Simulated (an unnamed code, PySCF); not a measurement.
Pair of molecules: CH2O (SMILES C=O) (first 4 atoms) with GeH4 (SMILES [GeH4]); geometry from B3LYP-D3(BJ)/def2-TZVP, rigid monomers moved along the line of their centres of mass till O2···Ge5 is 3.74 Å.
(charge 0, multiplicity 1):
```xyz
9

C      0.392    -0.276    -0.191
O      0.827     0.520     0.594
H     -0.252    -1.118     0.128
H      0.612    -0.209    -1.273
Ge    -0.253    -0.252     4.095
H     -0.819    -1.227     3.049
H     -0.740     1.171     3.802
H      1.279    -0.312     4.091
H     -0.771    -0.687     5.479
```

Counterpoise-corrected where a basis set is named; no monomer relaxation.

Correlated levels freeze the cores. Filled d and f shells under p-block atoms count as core. CBS: X⁻³ extrapolation of the correlation energy, Hartree–Fock from the larger set.

The values were computed with the unnamed code with Gaussian orbitals; PySCF for the dispersion terms. Each number belongs to the level named beside it.

PBE/def2-TZVPPD gives -0.82 kcal/mol for the interaction energy.

Question: Where do these levels fall relative to PBE: PBE-D3(BJ)/def2-TZVPPD, r2SCAN/def2-TZVPPD, PBE0/def2-TZVPPD, wB97M-V/def2-TZVPPD, MP2/CBS(aug-cc-pVDZ, aug-cc-pVTZ), MP2/CBS(aug-cc-pVDZ, aug-cc-pVTZ) + ΔCCSD(T)/aug-cc-pVDZ.

Answer: PBE-D3(BJ)/def2-TZVPPD -0.65; r2SCAN/def2-TZVPPD -0.17; PBE0/def2-TZVPPD 0.05; wB97M-V/def2-TZVPPD -0.52; MP2/CBS(aug-cc-pVDZ, aug-cc-pVTZ) -0.54; MP2/CBS(aug-cc-pVDZ, aug-cc-pVTZ) + ΔCCSD(T)/aug-cc-pVDZ -0.56 kcal/mol. 1 of 6 lie above PBE; the widest gap is to PBE-D3(BJ)/def2-TZVPPD.
